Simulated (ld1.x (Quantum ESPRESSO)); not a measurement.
## Pseudopotential generation for cobalt (Co): ultrasoft, PW91, scalar-relativistic.

ld1.x (Quantum ESPRESSO) 7.5 was run on this input:

```
&input
   title='Co', zed=27., rel=1, dft='PW91', iswitch=3,
   config='[Ar] 3d7.5 4s1.5 4p0',
   nld=3, rlderiv=3.05, eminld=-2.0, emaxld=5.0, deld=0.02
 /
 &inputp
   pseudotype=3, tm=.true., lloc=-1, rcloc=2.50,
   nlcc=.true., new_core_ps=.true., rcore=0.70,
   file_pseudopw='Co.UPF', file_wfcaegen='ae.wfc', file_wfcncgen='nc.wfc', file_beta='beta', file_chi='chi', file_wfcusgen='us.wfc'
 /
6
4S  1  0   1.50   0.00  1.35  1.70  0.0
4S  1  0   0.00   3.60  1.35  1.70  0.0
4P  2  1   0.00   0.00  2.10  2.80  0.0
4P  2  1   0.00   4.40  2.10  2.80  0.0
3D  3  2   7.50   0.00  1.40  1.50  0.0
3D  3  2   0.00   2.05  1.40  1.50  0.0
 &test
   configts(1)='3d7.5 4s1.5 4p0'
 /
```

Command:

```bash
ld1.x < Co.in > Co.out
```

Output (shortened: banner, matrices, multipoles, cross overlaps and the repeated all-electron block are left out):

```
[... start of the log left out ...]
      Wfc   3D  rcut= 1.390  Using Troullier-Martins method
      Wfc-us  3D rcutus= 1.498  Estimated cut-off energy=    92.80 Ry

       Warning: n=1, l=0 expected 0 nodes, found 1
       Setting wfc to zero for this iteration
       (This warning will only be printed once per wavefunction)

       Zero norm: self consistency problem; state:  2 (l=  0, j=0.0)

     ------------------- End of pseudopotential generation -------------------

     Computing logarithmic derivative in   3.03567
       Zero norm: self consistency problem; state:  2 (l=  0, j=0.0)

       Warning: n=3, l=2 expected 0 nodes, found 1
       Setting wfc to zero for this iteration
       (This warning will only be printed once per wavefunction)

       Zero norm: self consistency problem; state:  1 (l=  2, j=0.0)
       Zero norm: self consistency problem; state:  2 (l=  0, j=0.0)
       Zero norm: self consistency problem; state:  2 (l=  0, j=0.0)
       Zero norm: self consistency problem; state:  1 (l=  2, j=0.0)
       Zero norm: self consistency problem; state:  2 (l=  0, j=0.0)
       Zero norm: self consistency problem; state:  1 (l=  2, j=0.0)
       Zero norm: self consistency problem; state:  2 (l=  0, j=0.0)
       Zero norm: self consistency problem; state:  1 (l=  2, j=0.0)
       Zero norm: self consistency problem; state:  2 (l=  0, j=0.0)
       Zero norm: self consistency problem; state:  1 (l=  2, j=0.0)
       Zero norm: self consistency problem; state:  2 (l=  0, j=0.0)

 %%%%%%%%%%%%%%%%%%%%%%%%%%%%%%%%%%%%%%%%%%%%%%%%%%%%%%%%%%%%%%%%%%%%%%%%%%%%%%
     Error in routine run_pseudo (1):
     Errors in PS-KS equation
 %%%%%%%%%%%%%%%%%%%%%%%%%%%%%%%%%%%%%%%%%%%%%%%%%%%%%%%%%%%%%%%%%%%%%%%%%%%%%%

     stopping ...
```

The run stopped because the pseudo-atom solver did not find the valence states with the expected number of nodes, which is the usual sign of a ghost state.

The run took about 0.55 s on one core of a shared server CPU.
